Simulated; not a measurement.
[Cu(CO)4]+ (CuC₄O₄⁺), relaxed as a singlet with RKS PBE0-D4/def2-SVP, starting from the GFN2-xTB geometry. Force threshold 0.02 eV/Å.

Start:

```xyz
9

Cu    0.007    0.006    0.002
C     0.299   -1.230   -1.410
O     0.449   -1.961   -2.238
C     1.339   -0.230    1.325
O     2.127   -0.374    2.101
C    -1.705   -0.310    0.753
O    -2.713   -0.494    1.193
C     0.080    1.775   -0.668
O     0.118    2.819   -1.057
```

(1) Estimate the energy that the relaxation releases and the steps that it takes.

(2) Does the start keep its bonding and symmetry?

(3) Predict the relaxed structure.

## Answers

(1) 4.9 kcal/mol, in 4 steps; 16 s on 4 threads of Arm Neoverse N1 on a shared host. No frequencies were taken in this run, so the end may be a saddle point.

(2) By distances, no bond broke or formed. The bond that changes most is Cu1–C4, from 1.89 to 2.00 Å (atoms count from 1). Point group Cs at the start, Td at the end, both within 0.05 Å.

(3) 
```xyz
9

Cu    0.003    0.002    0.001
C     0.310   -1.294   -1.491
O     0.476   -2.022   -2.327
C     1.410   -0.245    1.399
O     2.200   -0.386    2.181
C    -1.800   -0.328    0.801
O    -2.811   -0.512    1.248
C     0.084    1.869   -0.709
O     0.129    2.916   -1.104
```
Bond lengths: 4 × C–Cu 2.00 Å; 4 × C–O 1.12 Å.
